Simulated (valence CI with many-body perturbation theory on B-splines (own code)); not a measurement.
**Rg⁴⁰⁺: key properties**

Computed by relativistic CI+MBPT: three valence electrons over a frozen Dirac-Fock core [Xe] 4f14, a basis of 7 s, 7 p, 8 d, 6 f, 4 g, 1 h functions for each j, with the one-electron correlation potential Σ1, the two-electron term Σ2, the three-electron term Σ3, Breit, model QED; selected CI, second order for the rest, scaled by the run's own slope (own B-spline code, finite nucleus).

The last digits are not significant, and no measured levels were compared; by estimate large intervals hold to a few tenths of a per cent, small ones and those within an open d or f shell to about a per cent. The list stops below the first excitations out of the core. The start configuration was taken from a lighter ion of the sequence.

Levels are named by their leading jj configuration (3d3/2^4 stands for four electrons in 3d with j = 3/2), which in mixed levels can hold well under half, so a name can repeat and another be missing.

Rates and lifetimes use the calculated energies. Strong lines usually hold to 10 to 20 %, long lifetimes can be off by a factor of two.

Problem. What is the ground level?

Solution. (5d3/2^3) J=3/2, composition 42 % 5d3 2D + 40 % 5d3 4F + 12 % 5d3 2P, g = 0.755.

Problem. What is the ionisation energy?

Solution. 1474.1 eV.

Problem. Name the longest-lived excited levels whose lifetime is computed, and their main decay.

Solution. (5d3/2^2 5d5/2) J=9/2 at 315350 cm⁻¹ lives 8900 s, mostly by E2 to (5d3/2^2 5d5/2) J=5/2.

Problem. How well does LS coupling describe the low levels?

Solution. Among the lowest 19 levels the leading LS term, summed over configurations, holds 57 % on average. For single configurations the figures are 57 % in LS and 99 % in jj coupling. Terms mix most in the J = 3/2 level at 300830 cm⁻¹, where the leading one holds 38 %.

The calculation behind this took 47 s of wall time on one thread of Intel Xeon at 2.3 GHz. The host was shared with other jobs, which can slow a run.
